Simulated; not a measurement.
**Nudged elastic band run: ClFH$_{4}$NSi**

Input file:

```yaml
crystal:
  periodic: [false, false, false]
  atoms:
    - { symbol: Si, position_ang: [-0.469765, 0.024051, 0.687052] }
    - { symbol: H, position_ang: [1.414611, -0.043853, 0.146729] }
    - { symbol: Cl, position_ang: [2.260341, -0.192688, -0.967776] }
    - { symbol: H, position_ang: [-0.948898, 1.33504, 0.112705] }
    - { symbol: "N", position_ang: [-1.055223, -1.345517, -0.197611] }
    - { symbol: H, position_ang: [-1.336319, -2.176978, 0.33177] }
    - { symbol: H, position_ang: [-0.548367, -1.609062, -1.049668] }
    - { symbol: F, position_ang: [-1.066781, -0.120494, 2.2099] }
magnetization:
  spin_polarized: true
  initial_magnetization: 1
basis:
  gaussian: { orbitals: def2-SVP }
hamiltonian:
  xc: pbe
  dispersion: d4
neb:
  order_check: false
  images: 9
  f_tol: 0.05
  max_iterations: 60
  final_atoms:
    - { symbol: Si, position_ang: [0.27584028, 0.12069123, -0.21793888] }
    - { symbol: H, position_ang: [0.13402639, -0.4138041, 2.10173235] }
    - { symbol: Cl, position_ang: [1.58950871, 0.17649649, -1.84440224] }
    - { symbol: H, position_ang: [-0.56408865, 1.37766691, -0.22789829] }
    - { symbol: "N", position_ang: [-0.75020771, -1.27254565, -0.44803697] }
    - { symbol: H, position_ang: [-1.3311002, -1.51354099, 0.3640857] }
    - { symbol: H, position_ang: [-0.34737082, -2.11153498, -0.87690671] }
    - { symbol: F, position_ang: [-0.75700899, -0.49292992, 2.42246604] }
  initial_path:
    images:
      - { positions_ang: [[-0.469765, 0.024051, 0.687052], [1.414611, -0.043853, 0.146729], [2.260341, -0.192688, -0.967776], [-0.948898, 1.33504, 0.112705], [-1.055223, -1.345517, -0.197611], [-1.336319, -2.176978, 0.33177], [-0.548367, -1.609062, -1.049668], [-1.066781, -0.120494, 2.2099]] }
      - { positions_ang: [[-0.37882967, 0.0184611, 0.54367543], [1.14776684, -0.02381581, 0.45267096], [2.19840182, -0.15616318, -0.94431308], [-0.9075813, 1.30066029, -0.01335533], [-1.02176136, -1.37989189, -0.26508647], [-1.34451356, -2.16447558, 0.30370634], [-0.62016085, -1.64774174, -1.15087232], [-0.82372292, -0.07653419, 2.34667547]] }
      - { positions_ang: [[-0.28789433, 0.0128712, 0.40029887], [0.88092269, -0.00377863, 0.75861292], [2.13646264, -0.11963837, -0.92085016], [-0.8662646, 1.26628059, -0.13941566], [-0.98829973, -1.41426677, -0.33256195], [-1.35270813, -2.15197315, 0.27564269], [-0.6919547, -1.68642149, -1.25207665], [-0.58066483, -0.03257438, 2.48345094]] }
      - { positions_ang: [[-0.196959, 0.0072813, 0.2569223], [0.61407853, 0.01625856, 1.06455487], [2.07452346, -0.08311355, -0.89738724], [-0.82494791, 1.23190088, -0.26547598], [-0.95483809, -1.44864166, -0.40003742], [-1.36090269, -2.13947073, 0.24757903], [-0.76374855, -1.72510123, -1.35328097], [-0.33760675, 0.01138543, 2.62022641]] }
      - { positions_ang: [[-0.10602366, 0.0016914, 0.11354573], [0.34723438, 0.03629574, 1.37049683], [2.01258428, -0.04658873, -0.87392433], [-0.78363121, 1.19752117, -0.39153631], [-0.92137646, -1.48301654, -0.46751289], [-1.36909725, -2.1269683, 0.21951538], [-0.83554241, -1.76378098, -1.45448529], [-0.09454867, 0.05534524, 2.75700188]] }
      - { positions_ang: [[-0.01508833, -0.0038985, -0.02983083], [0.08039022, 0.05633293, 1.67643879], [1.9506451, -0.01006391, -0.85046141], [-0.74231451, 1.16314146, -0.51759664], [-0.88791482, -1.51739143, -0.53498837], [-1.37729182, -2.11446588, 0.19145172], [-0.90733626, -1.80246072, -1.55568962], [0.14850942, 0.09930506, 2.89377735]] }
      - { positions_ang: [[0.04309739, 0.02101944, -0.06745244], [0.09111745, -0.03769448, 1.7614975], [1.87841782, 0.02724817, -1.04924957], [-0.70666934, 1.20604655, -0.45965697], [-0.8603734, -1.46842227, -0.51759809], [-1.36805349, -1.9942809, 0.22597852], [-0.79534317, -1.86427557, -1.41993304], [-0.03259426, -0.01914194, 2.79951509]] }
      - { positions_ang: [[0.10128311, 0.04593739, -0.10507405], [0.10184469, -0.13172189, 1.84655621], [1.80619054, 0.06456025, -1.24803774], [-0.67102416, 1.24895164, -0.4017173], [-0.83283198, -1.41945312, -0.50020781], [-1.35881517, -1.87409592, 0.26050531], [-0.68335008, -1.92609042, -1.28417646], [-0.21369795, -0.13758893, 2.70525283]] }
      - { positions_ang: [[0.15946884, 0.07085534, -0.14269566], [0.11257192, -0.22574929, 1.93161492], [1.73396326, 0.10187233, -1.4468259], [-0.63537899, 1.29185673, -0.34377763], [-0.80529055, -1.37048396, -0.48281753], [-1.34957685, -1.75391095, 0.29503211], [-0.571357, -1.98790528, -1.14841987], [-0.39480163, -0.25603593, 2.61099056]] }
      - { positions_ang: [[0.21765456, 0.09577329, -0.18031727], [0.12329915, -0.3197767, 2.01667364], [1.66173598, 0.13918441, -1.64561407], [-0.59973382, 1.33476182, -0.28583796], [-0.77774913, -1.3215148, -0.46542725], [-1.34033852, -1.63372597, 0.3295589], [-0.45936391, -2.04972013, -1.01266329], [-0.57590531, -0.37448293, 2.5167283]] }
      - { positions_ang: [[0.27584028, 0.12069123, -0.21793888], [0.13402639, -0.4138041, 2.10173235], [1.58950871, 0.17649649, -1.84440224], [-0.56408865, 1.37766691, -0.22789829], [-0.75020771, -1.27254565, -0.44803697], [-1.3311002, -1.51354099, 0.3640857], [-0.34737082, -2.11153498, -0.87690671], [-0.75700899, -0.49292992, 2.42246604]] }
```

Launched with:

```bash
$ dft run input.yaml --threads 2 --pin off --max-ram 3072MiB --backend cpu --events-out ev --progress --plain --runs-dir out
```

Output, in part (warnings, iteration lines, the closing report on the highest movable image, with atoms numbered from 0):

```
NEB end point (image 0): max|allowed force component| = 1.017e-2 eV/Å (the criterion of neb.relax_end_points is 1.000e-2)
NEB end point (image 10): max|allowed force component| = 1.908e-2 eV/Å (the criterion of neb.relax_end_points is 1.000e-2)
NEB iter   1: max|band force component| = 1.067e1 eV/Å  barrier→ = 4.5732 eV  barrier← = 4.3004 eV  Δτ_max = 0.2000 Å  (669 SCF iters)
NEB iter   2: max|band force component| = 4.829e0 eV/Å  barrier→ = 2.5309 eV  barrier← = 2.2581 eV  Δτ_max = 0.2000 Å  (319 SCF iters)
NEB iter   3: max|band force component| = 3.118e0 eV/Å  barrier→ = 1.5165 eV  barrier← = 1.2437 eV  Δτ_max = 0.2000 Å  (328 SCF iters)
NEB iter   4: max|band force component| = 1.354e0 eV/Å  barrier→ = 0.9999 eV  barrier← = 0.7271 eV  Δτ_max = 0.2000 Å  (298 SCF iters)
NEB iter   5: max|band force component| = 2.132e0 eV/Å  barrier→ = 1.1064 eV  barrier← = 0.8336 eV  Δτ_max = 0.1006 Å  (311 SCF iters)
NEB iter   6: max|band force component| = 1.665e0 eV/Å  barrier→ = 0.9420 eV  barrier← = 0.6692 eV  Δτ_max = 0.1007 Å  (287 SCF iters)
NEB iter   7: max|band force component| = 1.035e0 eV/Å  barrier→ = 0.9094 eV  barrier← = 0.6366 eV  Δτ_max = 0.2000 Å  (284 SCF iters)
NEB iter   8: max|band force component| = 1.601e0 eV/Å  barrier→ = 0.9262 eV  barrier← = 0.6534 eV  Δτ_max = 0.1002 Å  (298 SCF iters)
NEB iter   9: max|band force component| = 1.083e0 eV/Å  barrier→ = 0.8832 eV  barrier← = 0.6105 eV  Δτ_max = 0.0997 Å  (283 SCF iters)
NEB iter  10: max|band force component| = 4.605e-1 eV/Å  barrier→ = 0.8701 eV  barrier← = 0.5973 eV  CI = image 6  Δτ_max = 0.1063 Å  (290 SCF iters)
NEB iter  11: max|band force component| = 3.344e-1 eV/Å  barrier→ = 0.8417 eV  barrier← = 0.5689 eV  CI = image 6  Δτ_max = 0.0622 Å  (285 SCF iters)
NEB iter  12: max|band force component| = 2.777e-1 eV/Å  barrier→ = 0.8312 eV  barrier← = 0.5584 eV  CI = image 6  Δτ_max = 0.0996 Å  (281 SCF iters)
NEB iter  13: max|band force component| = 1.400e-1 eV/Å  barrier→ = 0.8063 eV  barrier← = 0.5335 eV  CI = image 6  Δτ_max = 0.0453 Å  (284 SCF iters)
NEB iter  14: max|band force component| = 1.852e-1 eV/Å  barrier→ = 0.8069 eV  barrier← = 0.5341 eV  CI = image 6  Δτ_max = 0.0230 Å  (281 SCF iters)
NEB iter  15: max|band force component| = 6.395e-2 eV/Å  barrier→ = 0.8060 eV  barrier← = 0.5332 eV  CI = image 6  Δτ_max = 0.0287 Å  (282 SCF iters)
NEB iter  16: max|band force component| = 6.979e-2 eV/Å  barrier→ = 0.8055 eV  barrier← = 0.5327 eV  CI = image 6  Δτ_max = 0.0070 Å  (271 SCF iters)
NEB iter  17: max|band force component| = 3.593e-2 eV/Å  barrier→ = 0.8054 eV  barrier← = 0.5326 eV  CI = image 6  Δτ_max = 0.0000 Å  (596 SCF iters)
Total energy: -24649.11754268 eV, -905.8383619216 hartree
Atom 0 at     0.034405     0.007775     0.088008 Å, force     0.003090     0.005339     0.007317 eV/Å
Atom 1 at     0.580974    -0.107967     1.685793 Å, force    -0.003935    -0.004391     0.002751 eV/Å
Atom 2 at     1.668517     0.035811    -1.246636 Å, force    -0.005839     0.000928     0.000745 eV/Å
Atom 3 at    -0.602847     1.349560    -0.065681 Å, force     0.000869    -0.000573    -0.003988 eV/Å
Atom 4 at    -0.847613    -1.390010    -0.387783 Å, force     0.003281    -0.003626    -0.004473 eV/Å
Atom 5 at    -1.485084    -1.843770     0.269368 Å, force     0.001758     0.000819    -0.001961 eV/Å
Atom 6 at    -0.460653    -2.023668    -1.089010 Å, force    -0.003479    -0.002497    -0.000039 eV/Å
Atom 7 at    -0.638100    -0.157233     2.019043 Å, force     0.004256     0.004001    -0.000352 eV/Å
Dipole moment:    -0.160970    -0.324373    -0.021958 e Å
```

The run converged. A vibrational analysis at the climbing image gives one clearly imaginary mode, 640i cm⁻¹: a first-order saddle point.

Final band (atoms are numbered from 1 in the order of the input):

```json
{"image": "0", "path coordinate (Å)": "0.00", "energy (eV)": "0.00", "Si1–F8 (Å)": "1.64", "H2–Cl3 (Å)": "1.41", "Si1–Cl3 (Å)": "3.20"}
{"image": "1", "path coordinate (Å)": "0.44", "energy (eV)": "0.02", "Si1–F8 (Å)": "1.64", "H2–Cl3 (Å)": "1.53", "Si1–Cl3 (Å)": "3.00"}
{"image": "2", "path coordinate (Å)": "0.88", "energy (eV)": "0.06", "Si1–F8 (Å)": "1.64", "H2–Cl3 (Å)": "1.81", "Si1–Cl3 (Å)": "2.77"}
{"image": "3", "path coordinate (Å)": "1.32", "energy (eV)": "0.09", "Si1–F8 (Å)": "1.65", "H2–Cl3 (Å)": "2.02", "Si1–Cl3 (Å)": "2.47"}
{"image": "4", "path coordinate (Å)": "1.76", "energy (eV)": "0.23", "Si1–F8 (Å)": "1.69", "H2–Cl3 (Å)": "2.34", "Si1–Cl3 (Å)": "2.24"}
{"image": "5", "path coordinate (Å)": "2.20", "energy (eV)": "0.53", "Si1–F8 (Å)": "1.79", "H2–Cl3 (Å)": "2.77", "Si1–Cl3 (Å)": "2.15"}
{"image": "6", "path coordinate (Å)": "2.64", "energy (eV)": "0.81", "Si1–F8 (Å)": "2.05", "H2–Cl3 (Å)": "3.13", "Si1–Cl3 (Å)": "2.11"}
{"image": "7", "path coordinate (Å)": "3.00", "energy (eV)": "0.55", "Si1–F8 (Å)": "2.32", "H2–Cl3 (Å)": "3.46", "Si1–Cl3 (Å)": "2.09"}
{"image": "8", "path coordinate (Å)": "3.35", "energy (eV)": "0.34", "Si1–F8 (Å)": "2.60", "H2–Cl3 (Å)": "3.77", "Si1–Cl3 (Å)": "2.09"}
{"image": "9", "path coordinate (Å)": "3.71", "energy (eV)": "0.28", "Si1–F8 (Å)": "2.80", "H2–Cl3 (Å)": "4.05", "Si1–Cl3 (Å)": "2.09"}
{"image": "10", "path coordinate (Å)": "4.06", "energy (eV)": "0.27", "Si1–F8 (Å)": "2.90", "H2–Cl3 (Å)": "4.25", "Si1–Cl3 (Å)": "2.09"}
```

Run time: 3.2 min on 2 threads of Intel(R) Xeon(R) Platinum 8488C (Sapphire Rapids), with other jobs on the host, peak memory 0.17 GiB.
